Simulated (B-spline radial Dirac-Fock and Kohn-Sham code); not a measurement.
# Ionisation of each subshell: Rf⁹⁴⁺

System: Rf⁹⁴⁺, configuration [He] 2s2 2p6 (predicted ground configuration); nuclear rms radius 5.9532 fm (A = 267).

Method: Dirac-Fock energy differences between relaxed states, corrected for Breit and QED terms. Computed with a radial finite-basis atomic code. Correlation and solid-state effects are left out. Energies are counted from the vacuum level.

All terms are in eV, carry their sign (relaxation lowers the binding energy) and add up to the binding energy; ⟨r⟩ is the mean radius of the orbital in the initial state.

| subshell | −ε (Koopmans) | relaxation | Gaunt | retardation | QED | binding energy | ⟨r⟩ (bohr) |
| --- | --- | --- | --- | --- | --- | --- | --- |
| K | 168950.2 | -33.03 | -768.97 | 65.87 | -402.81 | 167811.3 | 0.011 |
| L1 | 41403.7 | -3.79 | -95.93 | 6.59 | -75.44 | 41235.2 | 0.046 |
| L2 | 40577.3 | -6.82 | -165.70 | 10.94 | -12.83 | 40402.9 | 0.036 |
| L3 | 33156.1 | -3.13 | -90.29 | 24.08 | -12.48 | 33074.3 | 0.048 |

For the deepest level, K (1s), the Breit terms make up -0.419 % of the binding energy, QED -0.240 % and orbital relaxation -0.020 %.

Spin-orbit splittings: 2p 7328.6 eV.

Going to the tabulated ground configuration of the next ion removes an electron from L3 (2p3/2), computed at 33074.3 eV. NIST lists 33100 ± 400 eV as the ionisation energy of this species (theoretical), +25.71 eV from the computed value, within the stated uncertainty.
